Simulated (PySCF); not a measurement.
Isomers of C3H3Cl2FSi.

All values: B3LYP/def2-SVPD (PySCF) at GFN2-xTB geometries, gas phase, one conformer each. Core orbitals are frozen in the response; Δα² is half the sum of the squared differences of the principal polarisabilities.

(1) Rank by polarisability anisotropy Δα, lowest first.
A. `[CH:1]#[C:2][SiH2:3][C:4]([F:5])([Cl:6])[Cl:7]` with C2–Si3–C4–F5 180°
B. `CC#C[Si](F)(Cl)Cl`
C. `[F:1][C@@H:2]1[CH:3]=[C:4]1[SiH:5]([Cl:6])[Cl:7]` with C3–C4–Si5–Cl6 -4°
D. `FC(Cl)(Cl)C#C[SiH3]`
E. `[CH:1]#[C:2][Si@H:3]([F:4])[CH:5]([Cl:6])[Cl:7]` with C2–Si3–C5–Cl6 -59°

(2) Rank by mean static polarisability, highest first.
A. `CC#C[Si](F)(Cl)Cl`
B. `[CH:1]#[C:2][SiH2:3][C:4]([F:5])([Cl:6])[Cl:7]` with C2–Si3–C4–F5 180°
C. `FC(Cl)(Cl)C#C[SiH3]`

Results:

(1) A (1.91 Å³), C (3.66 Å³), E (6.02 Å³), B (6.45 Å³), D (7.26 Å³).

(2) C (14.18 Å³), B (13.15 Å³), A (12.78 Å³).

All values together:

| SMILES | μ (D) | HOMO (eV) | LUMO (eV) | α (Å³) | Δα (Å³) |
| --- | --- | --- | --- | --- | --- |
| F[C@@H]1C=C1[SiH](Cl)Cl | 1.20 | -8.16 | -1.70 | 12.57 | 3.66 |
| FC(Cl)(Cl)C#C[SiH3] | 2.58 | -8.36 | -1.62 | 14.18 | 7.26 |
| C#C[SiH2]C(F)(Cl)Cl | 2.39 | -8.35 | -1.16 | 13.15 | 1.91 |
| C#C[Si@H](F)C(Cl)Cl | 2.25 | -8.19 | -1.28 | 12.79 | 6.02 |
| CC#C[Si](F)(Cl)Cl | 3.38 | -8.13 | -0.82 | 12.78 | 6.45 |

Conformers: `[F:1][C@@H:2]1[CH:3]=[C:4]1[SiH:5]([Cl:6])[Cl:7]` with C3–C4–Si5–Cl6 -4°; `[CH:1]#[C:2][SiH2:3][C:4]([F:5])([Cl:6])[Cl:7]` with C2–Si3–C4–F5 180°; `[CH:1]#[C:2][Si@H:3]([F:4])[CH:5]([Cl:6])[Cl:7]` with C2–Si3–C5–Cl6 -59°.

Timing: 5 timed runs behind this (TDDFT B3LYP/def2-SVPD; inputs of 10 atoms) took 30 to 38 s of wall time each (median 34 s), on one thread of Arm Neoverse V1 or Arm Neoverse V2. The hosts were shared with other jobs.
